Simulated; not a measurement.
The numbers below are computed, except where a source is named.
Task: All-electron atom: Es26+ in [Xe] 4f14 5d5. Code: a radial shooting solver on a logarithmic mesh with Libxc functionals. Model: scalar-relativistic Kohn-Sham, exchange-only LDA, spin-polarised, spherical densities, point nucleus; open shells are filled with parallel spins first (spin-orbit coupling, left out, can overturn this in heavy ions). Some entries of the table are withheld. Estimate them.

| orbital | occ. | eigenvalue (eV) | <r^2> (bohr^2) |
|---|---|---|---|
| 1s up | 1 | -139959.5 | 0.0002105 |
| 1s down | 1 | -139959.4 | 0.0002105 |
| 2s up | 1 | -27487.52 | 0.003116 |
| 2s down | 1 | -27485.86 | 0.003116 |
| 2p up | 3 | -22282.86 | 0.002918 |
| 2p down | 3 | -22281.36 | 0.002918 |
| 3s up | 1 | -7601.023 | 0.01999 |
| 3s down | 1 | -7600.069 | 0.01999 |
| 3p up | 3 | -6181.963 | 0.02217 |
| 3p down | 3 | -6180.964 | 0.02217 |
| 3d up | 5 | -5099.700 | 0.01857 |
| 3d down | 5 | -5098.341 | 0.01857 |
| 4s up | 1 | -2499.313 | 0.09028 |
| 4s down | 1 | -2497.629 | 0.09025 |
| 4p up | 3 | -2035.231 | 0.1076 |
| 4p down | 3 | -2033.517 | 0.1075 |
| 4d up | 5 | -1621.866 | 0.1156 |
| 4d down | 5 | -1619.872 | 0.1153 |
| 4f up | 7 | -1203.128 | 0.1080 |
| 4f down | 7 | -1201.107 | 0.1076 |
| 5s up | 1 | -1049.856 | 0.3450 |
| 5s down | 1 | -1042.554 | 0.3433 |
| 5p up | 3 | (1) | 0.4224 |
| 5p down | 3 | (2) | 0.4210 |
| 5d up | 5 | -733.2176 | 0.5047 |
| 5d down | 0 | -724.5941 | 0.5043 |

Result: 
(1) 5p up eigenvalue (eV): -889.6213
(2) 5p down eigenvalue (eV): -881.3487

Time and hardware: the run behind this took 0.31 s on one thread (processor not recorded).
